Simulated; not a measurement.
The gradient vanishes at this geometry of H2P (charge +1).

```xyz
3

P     -0.0175     0.6540     0.0037
H     -1.0221    -0.3546    -0.0015
H      1.0395    -0.2994    -0.0023
```
Charge +1, spin multiplicity 1.

### Question
A frequency calculation with frozen-core CCSD(T)/def2-TZVP, restricted as run follows. What does it show?

### Answer
Minimum. Harmonic wavenumbers (cm⁻¹): 1143, 2412, 2424. No other multiplicity that converged ends lower. The log notes that the restricted HF determinant, a minimum among restricted ones, is lowered by spin polarisation, as is common in HF with low-lying triplets, stretched bonds or diradicals.
